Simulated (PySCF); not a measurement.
[RuCp(CO)2(PH3)]+, C7H8O2PRu (charge +1 and singlet state).
Bonds: Ru1–C2, Ru1–C3, Ru1–C4, Ru1–C5, Ru1–C6, Ru1–C12, Ru1–C14, Ru1–P16, C2–C3, C2–C6, C3–C4, C4–C5, C5–C6, C12–O13, C14–O15. Hydrogens: H7 on C2; H8 on C3; H9 on C4; H10 on C5; H11 on C6; H17, H18, H19 on P16.

Method: PySCF 2.14.0, PBE0-D3(BJ)/def2-SVP geometry optimisation, gas phase, def2 core potentials past Kr; density fitting, grid level 1; the optimiser is geomeTRIC in internal coordinates, started from a GFN2-xTB structure with every atom displaced at random (about 0.03 Å).

At the end of the run (lengths in Å): C3–C4 1.421, Ru1–C14 1.891, Ru1–C5 2.236, C4–H9 1.090, C12–O13 1.137, C2–H7 1.089, Ru1–C4 2.226, C3–Ru1–C14 94.2°, C3–Ru1–P16 146.3°, C12–Ru1–P16 90.7°, C2–Ru1–C14 100.1°, C2–Ru1–C4–C3 -38°, C2–Ru1–C5–C4 -80°, H9–C4–C3–Ru1 119°, H9–C4–C5–Ru1 -119°.

Question: These geometries were met on the way; a selection of coordinates is given. Order them by energy above the end point, lowest first.
A. C3–C4 1.410, Ru1–C14 1.880, Ru1–C5 2.218, C4–H9 1.099, C12–O13 1.137, C2–H7 1.095, Ru1–C4 2.199, C3–Ru1–C14 91.3°, C3–Ru1–P16 144.4°, C12–Ru1–P16 93.5°, C2–Ru1–C14 97.5°, C2–Ru1–C4–C3 -37°, C2–Ru1–C5–C4 -80°, H9–C4–C3–Ru1 125°, H9–C4–C5–Ru1 -125°
B. C3–C4 1.421, Ru1–C14 1.890, Ru1–C5 2.240, C4–H9 1.089, C12–O13 1.137, C2–H7 1.089, Ru1–C4 2.228, C3–Ru1–C14 93.1°, C3–Ru1–P16 145.8°, C12–Ru1–P16 91.3°, C2–Ru1–C14 99.2°, C2–Ru1–C4–C3 -38°, C2–Ru1–C5–C4 -80°, H9–C4–C3–Ru1 118°, H9–C4–C5–Ru1 -119°
C. C3–C4 1.437, Ru1–C14 1.908, Ru1–C5 2.206, C4–H9 1.091, C12–O13 1.122, C2–H7 1.092, Ru1–C4 2.179, C3–Ru1–C14 89.3°, C3–Ru1–P16 143.6°, C12–Ru1–P16 94.4°, C2–Ru1–C14 96.5°, C2–Ru1–C4–C3 -37°, C2–Ru1–C5–C4 -78°, H9–C4–C3–Ru1 129°, H9–C4–C5–Ru1 -129°
D. C3–C4 1.559, Ru1–C14 1.987, Ru1–C5 2.151, C4–H9 1.010, C12–O13 1.070, C2–H7 1.040, Ru1–C4 2.256, C3–Ru1–C14 88.1°, C3–Ru1–P16 140.9°, C12–Ru1–P16 96.1°, C2–Ru1–C14 95.2°, C2–Ru1–C4–C3 -34°, C2–Ru1–C5–C4 -82°, H9–C4–C3–Ru1 134°, H9–C4–C5–Ru1 -133°
E. C3–C4 1.421, Ru1–C14 1.885, Ru1–C5 2.241, C4–H9 1.095, C12–O13 1.143, C2–H7 1.091, Ru1–C4 2.217, C3–Ru1–C14 92.1°, C3–Ru1–P16 145.2°, C12–Ru1–P16 92.4°, C2–Ru1–C14 98.3°, C2–Ru1–C4–C3 -38°, C2–Ru1–C5–C4 -80°, H9–C4–C3–Ru1 121°, H9–C4–C5–Ru1 -122°

Answer: B (0.003 eV), E (0.020 eV), A (0.083 eV), C (0.244 eV), D (1.635 eV).

```
step  E above end (eV)  rms distance from the end, all atoms (Å)  largest force (eV/Å)  rms shift of all bonds from the end (Å)
   5             0.003                                     0.024                 0.072                                    0.002
   3             0.020                                     0.046                 0.718                                    0.004
   2             0.083                                     0.062                 0.642                                    0.009
   1             0.244                                     0.078                 2.063                                    0.016
   0             1.635                                     0.103                10.674                                    0.053
```

Rows stand in the order of the answer.

The PBE0-D3(BJ)/def2-SVP geometry optimisation behind this (19 atoms in its input) took 10 min of wall time on one thread of Arm Neoverse V2, with a peak memory of 1.4 GiB. The host was shared with other jobs, which can slow a run.
